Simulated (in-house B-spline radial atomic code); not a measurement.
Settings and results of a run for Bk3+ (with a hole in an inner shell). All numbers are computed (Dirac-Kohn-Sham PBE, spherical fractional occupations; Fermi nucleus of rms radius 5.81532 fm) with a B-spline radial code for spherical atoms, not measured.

In the input, a minus or plus after the letter marks the j = l - 1/2 or j = l + 1/2 subshell.

Command:
```bash
python run_scf.py task.json out
```
Settings (nuclear radius in fm, mass in u):
```
Z                97
configuration    1s2 2s2 2p6 3s2 3p6 3d-3 3d+6 4s2 4p6 4d10 4f14 5s2 5p6 5d10 5f9 6s2 6p6
hamiltonian      dirac
method           pbe,pbe
spin_polarised   False
nucleus          fermi
rms_radius       5.81532
atomic_mass      247.07031
speed_of_light   137.035999084
```

Output (hartree, bohr):
```
 radial grid: 77 intervals, B-splines of order 8, outer radius 51.8919 bohr

 iter        energy (Eh)    residual
    1      -32006.968271    1.94e+00
    2      -32019.330264    8.91e-01
    3      -32037.457247    1.93e-01
    4      -32038.202413    5.67e-02
    5      -32038.281719    3.37e-02
    6      -32038.298102    5.15e-03
    7      -32038.298141    2.88e-03
    8      -32038.298495    4.44e-04
    9      -32038.298503    3.60e-06
   10      -32038.298503    2.15e-07

 total energy                    -32038.29850
 kinetic                           40430.9713
 electron-nucleus                 -83621.0948
 Hartree                           11674.7228
 exchange-correlation               -522.8978

 first-order corrections (not in the total)
   Gaunt                            50.6983
   retardation                      -5.3097
   frequency dependence             -1.2916
   self-energy                      42.9320
   Uehling                         -11.6562
   Wichmann-Kroll                    0.6567
   recoil                            0.0397

 orbital      occ     eigenvalue          <r>       <r^2>       <1/r>       r_max    small
 1s1/2      2.000     -4845.8451    0.0126053 0.000224939     135.029    0.007361  1.44e-01
 2s1/2      2.000      -928.4169    0.0520098  0.00327938     34.5918     0.04471  3.44e-02
 2p1/2      2.000      -898.3931    0.0417523  0.00222759     34.6116     0.03138  3.46e-02
 2p3/2      4.000      -714.6853    0.0526734  0.00338346     24.2464     0.04097  2.86e-02
 3s1/2      2.000      -240.9624     0.135379   0.0211442     12.5546      0.1263  1.20e-02
 3p1/2      2.000      -227.1215     0.126624   0.0188424     12.4784      0.1164  1.20e-02
 3p3/2      4.000      -183.8600     0.146052    0.024822     9.72106      0.1352  1.02e-02
 3d3/2      3.000      -162.0832     0.125372    0.018438     9.62635      0.1034  1.01e-02
 3d5/2      6.000      -153.5425     0.131014    0.020008      9.1022      0.1083  9.65e-03
 4s1/2      2.000       -64.4835     0.291779   0.0962748     5.41068      0.2795  4.47e-03
 4p1/2      2.000       -58.0392     0.288745   0.0950644     5.30891      0.2746  4.38e-03
 4p3/2      4.000       -46.3491     0.326042    0.120759     4.35875      0.3102  3.69e-03
 4d3/2      4.000       -36.1099     0.319657    0.117693     4.19196      0.2964  3.49e-03
 4d5/2      6.000       -33.9818      0.33048    0.125563     4.00616      0.3064  3.32e-03
 4f5/2      6.000       -20.4542     0.312733    0.113794     3.78029      0.2555  3.01e-03
 4f7/2      8.000       -19.8568     0.317961     0.11748     3.70963      0.2598  2.94e-03
 5s1/2      2.000       -15.4816     0.595666    0.396846     2.45054      0.5703  1.53e-03
 5p1/2      2.000       -12.8389     0.614249     0.42387     2.34272      0.5824  1.43e-03
 5p3/2      4.000        -9.8635     0.692921    0.539007     1.98022       0.654  1.18e-03
 5d3/2      4.000        -5.9627     0.759137    0.654398     1.76672      0.6935  9.69e-04
 5d5/2      6.000        -5.5126     0.786179    0.701885     1.69311      0.7161  9.12e-04
 5f5/2      3.857        -1.2594      1.10143     1.46378     1.20318      0.8528  4.94e-04
 5f7/2      5.143        -1.1949      1.13224     1.55091      1.1706      0.8697  4.71e-04
 6s1/2      2.000        -3.0341       1.3049     1.90087     1.02964       1.197  3.75e-04
 6p1/2      2.000        -2.2404      1.44248     2.33483    0.919545       1.294  3.04e-04
 6p3/2      4.000        -1.7540      1.67557     3.14904    0.768905       1.492  2.24e-04
```

Run time, properties included: 1.4 s on 1 thread of Arm Neoverse V2, on a shared host.

For the Dirac Hamiltonian the kinetic term is c α·p + (β - 1)c².
